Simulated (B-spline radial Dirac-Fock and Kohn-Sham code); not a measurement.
# X-ray scattering factor of Ru³⁷⁺

System: Ru³⁷⁺, configuration [He] 2s2 2p3.

The computed values come from a radial B-spline solver: Dirac-Fock densities. f₀ is the Fourier transform of the spherical electron density, S the Waller-Hartree incoherent function, and s = sin θ/λ.

```
s (Å⁻¹)     f₀      S
      0  7.000  0.000
    0.1  6.993  0.010
   0.12  6.989  0.014
   0.14  6.985  0.020
   0.18  6.976  0.033
   0.22  6.964  0.049
   0.26  6.950  0.068
   0.32  6.925  0.102
   0.39  6.888  0.151
   0.48  6.832  0.226
   0.59  6.748  0.338
   0.72  6.630  0.494
   0.88  6.458  0.718
   1.07  6.220  1.021
   1.31  5.878  1.444
    1.6  5.422  1.985
   1.96  4.829  2.649
    2.4  4.117  3.383
   2.93  3.353  4.098
   3.58  2.615  4.720
   4.37  2.012  5.202
   5.35  1.587  5.576
   6.53  1.322  5.895
```

f₀ starts at the number of electrons, 7, and has fallen to half at s ≈ 2.83 Å⁻¹. The sum of ⟨r²⟩ over the electrons is 0.1007 bohr².
